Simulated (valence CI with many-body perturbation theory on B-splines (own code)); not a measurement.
**Which ion has this spectrum?**

A relativistic CI+MBPT calculation for an atom or ion with 41 electrons gives these levels (cm⁻¹):

```tsv
J	Parity	E	g
5/2	even	0	1.21
5/2	even	1029527	1.31
7/2	even	1089143	1.17
3/2	even	1100148	1.10
11/2	even	1100332	1.08
9/2	even	1129853	1.12
5/2	even	1152268	1.11
7/2	even	1172641	1.05
1/2	even	1181265	1.67
3/2	even	1279367	0.81
5/2	even	2110738	1.35
7/2	even	2161882	1.21
11/2	even	2167342	1.09
9/2	even	2176173	1.14
```

The energies are calculated, and their last digits are not significant.

Problem. Which is it?
A. Rg70+
B. Ds69+
C. Mt68+
D. Sg65+

Solution. C. Mt68+, ground level (4d3/2^4 4d5/2) J=5/2.

Run time: the calculation behind this took 3.2 min of wall time on one thread of Intel Xeon at 2.3 GHz. The host was shared with other jobs.
